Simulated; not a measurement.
Diborane 1,2-di Me (C₂H₁₀B₂). Total charge 0; singlet. Geometry PBE0-D4/def2-SVP.

Cartesian coordinates in Å:
```
B -0.598 0.912 -0.377
B -0.706 -0.424 0.809
C 0.630 1.123 -1.346
C 0.419 -1.516 0.997
H -1.543 1.667 -0.397
H -0.235 0.820 0.903
H -1.712 -0.446 1.479
H -1.112 -0.315 -0.455
H 0.289 1.107 -2.394
H 1.431 0.377 -1.238
H 1.070 2.121 -1.185
H -0.003 -2.522 0.836
H 0.785 -1.504 2.037
H 1.286 -1.400 0.331
```

Another isomer (singlet) lies 0.04 eV lower at PBE0-D4/def2-TZVP; other spin states weren't run for this one.

(1) Estimate the orbital energies around the gap (eV) with PBE-D4/def2-SVP, PBE0-D4/def2-SVP, PBE0-D4/def2-TZVP, r2SCAN0-D4/def2-TZVP, BHLYP-D4/def2-TZVP.

Answers

(1) 
| orbital | PBE-D4/def2-SVP | PBE0-D4/def2-SVP | PBE0-D4/def2-TZVP | r2SCAN0-D4/def2-TZVP | BHLYP-D4/def2-TZVP |
| --- | --- | --- | --- | --- | --- |
| HOMO−9 | -15.03 | -17.14 | -17.29 | -17.75 | -19.22 |
| HOMO−8 | -10.74 | -12.28 | -12.33 | -12.59 | -13.78 |
| HOMO−7 | -10.33 | -12.07 | -12.20 | -12.52 | -13.73 |
| HOMO−6 | -10.26 | -11.91 | -11.98 | -12.25 | -13.48 |
| HOMO−5 | -9.46 | -11.00 | -11.06 | -11.31 | -12.47 |
| HOMO−4 | -8.98 | -10.53 | -10.59 | -10.84 | -12.02 |
| HOMO−3 | -8.61 | -10.01 | -10.07 | -10.28 | -11.40 |
| HOMO−2 | -8.47 | -9.98 | -10.02 | -10.24 | -11.39 |
| HOMO−1 | -7.90 | -9.34 | -9.40 | -9.60 | -10.78 |
| HOMO | -7.26 | -8.70 | -8.76 | -8.96 | -10.13 |
| LUMO | -1.18 | -0.19 | -0.26 | -0.05 | 0.88 |
| LUMO+1 | 0.60 | 1.45 | 0.54 | 0.95 | 1.07 |
| LUMO+2 | 1.95 | 2.83 | 1.87 | 2.51 | 2.36 |
| LUMO+3 | 1.98 | 2.92 | 2.00 | 2.52 | 2.54 |
| LUMO+4 | 2.37 | 3.30 | 2.10 | 2.70 | 2.56 |
| LUMO+5 | 2.78 | 3.70 | 2.66 | 3.05 | 3.30 |

Wall-clock times with 14 atoms in the input: PBE-D4/def2-SVP single point, 1.6 s; PBE0-D4/def2-SVP single point, 1.6 s; BHLYP-D4/def2-TZVP single point, 2.9 s; PBE0-D4/def2-TZVP single point, 3.2 s; r2SCAN0-D4/def2-TZVP single point, 4.9 s. They ran on 2 threads of Arm Neoverse V1. Launch command: `dft run in.yaml --threads 2 --pin off --events-out ev --progress --plain --max-ram 4352MiB`. The times give a sense of scale, and aren't a controlled comparison. The hosts were shared with other jobs. The program was a development build.
